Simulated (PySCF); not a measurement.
NMR data simulated for an unnamed compound:

1H NMR (400 MHz, computed): δ 5.03 (m, 1H), 2.13 (s, 3H), 1.96 (d, 1H).

13C{1H} NMR (computed): δ 113.2 (C), 101.6 (CH), 87.8 (C), 83.5 (C), 5.8 (CH3).

Computational details: PBE0/pcSseg-1 with gauge-including orbitals, GFN2-xTB structure, in PySCF (one averaged value for each set of equivalent atoms, relativity neglected, single conformer, no solvent model).

Chemical shifts δ = σref − σ; TMS for 1H (σ = 31.72 ppm) and 13C (σ = 186.93 ppm), all at this level.

**Question.** Which of these does the molecule contain: an S-methyl group, a (CH3)2CH unit, a Si–H bond, a C≡C triple bond, a carboxylic acid?

**Answer.** 
- An S-methyl group: no.
- A (CH3)2CH unit: no.
- A Si–H bond: yes (δH 5.03 (m)).
- A C≡C triple bond: yes (δC 101.6, 87.8; δH 1.96 (d)).
- A carboxylic acid: no.

The data belong to `C#C[Si@H](F)C#CC`, C₅H₅FSi; they needn't prove each group on their own.

Carbon signals by region: 2 in the sp2 and nitrile region (100–160 ppm), 2 at 50–100 ppm, 1 below 50 ppm.

Splittings by 19F in the carbon and heteronuclear signals aren't shown, as no couplings were computed. Shifts are as computed. Against solution values, carbons near 30 ppm lie about +3 ppm off and those near 130 ppm about +5 ppm. Of 1309 compounds with measured shifts, 239 miss one by over three times the rms of a fit or turn the order of signals round; such compounds aren't used in these exercises. Multiplicities follow the n + 1 count of equivalent neighbours, as no J values were calculated; m marks all less simple cases, F and P coupling included.

Run time: the PBE0/pcSseg-1 NMR shielding run behind this (12 atoms in its input) needed 38 s (wall time) on one thread of Arm Neoverse N1, with a peak memory of 0.7 GiB. The host was shared, so the time is rough.
